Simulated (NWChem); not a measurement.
```
                 SMILES  formula       geometry optimised at
-  --------------------  -------  --------------------------
A        [Te](F)(F)(F)F     TeF4               PBE0/def2-SVP
B           [GaH2][PH2]    GaPH4  B3LYP/6-31G* (spherical d)
C  [F][Zr]([F])([F])[F]     ZrF4               PBE0/def2-SVP
D             FS(F)(F)F      SF4               PBE0/def2-SVP
```

Task: Rank by static isotropic polarisability, lowest first, as NWChem gives it at PBE0/def2-SVPD; def2 core potentials past Kr.

Result: D (28.8 bohr³), C (34.8 bohr³), A (39.8 bohr³), B (62.1 bohr³)
